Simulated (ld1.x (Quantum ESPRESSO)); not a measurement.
**Au: ultrasoft pseudisation with PW91, scalar-relativistic reference atom.**

```json
{"Element": "gold (Au)", "Generator": "ld1.x (Quantum ESPRESSO) 7.5", "Type": "ultrasoft", "Functional": "PW91", "Relativity": "scalar-relativistic", "Frozen core": "[Kr] 4d10 4f14 5s2", "Valence charge": "17", "Reference configuration": "5p6 5d10 6s0 6p0 (charge +1)", "Partial waves": "6s (bound, empty): rcut 1.45, rcutus 1.95 bohr; 6s channel at 0.55 Ry: rcut 1.45, rcutus 1.95 bohr; 5p (bound): rcut 1.75, rcutus 2.00 bohr; 6p (bound, empty): rcut 1.75, rcutus 2.00 bohr; 5d (bound): rc 0.60 bohr; 5d channel at -0.6 Ry: rc 0.60 bohr", "Local potential": "all-electron potential smoothed inside 1.40 bohr (lloc = -1)", "Core correction": "Bessel-smoothed model core inside 0.60 bohr", "Augmentation charge": "built from norm-conserving waves at rcut, not smoothed further"}
```

All-electron outer shells of the reference configuration (PW91, scalar-relativistic, ld1.x):

```
shell  level (eV)  outermost node (bohr)  outermost maximum (bohr)
   4f      -89.71                      –                      0.37
   5p      -68.44                   0.52                      0.96
   5d      -15.40                   0.56                      1.21
   6s      -13.31                   1.11                      2.24
   6p       -6.83                   1.31                      3.06
```

Q: Does the generator finish with these settings?

A: No. ld1.x (Quantum ESPRESSO) 7.5 stopped with "run_pseudo: Errors in PS-KS equation": the pseudo-atom solver did not find the valence states with the expected number of nodes, which is the usual sign of a ghost state. Before that it printed "Warning: n=3, l=2 expected 0 nodes, found 2".

The run behind this lasted 2.3 s of wall time on one thread (processor not recorded).
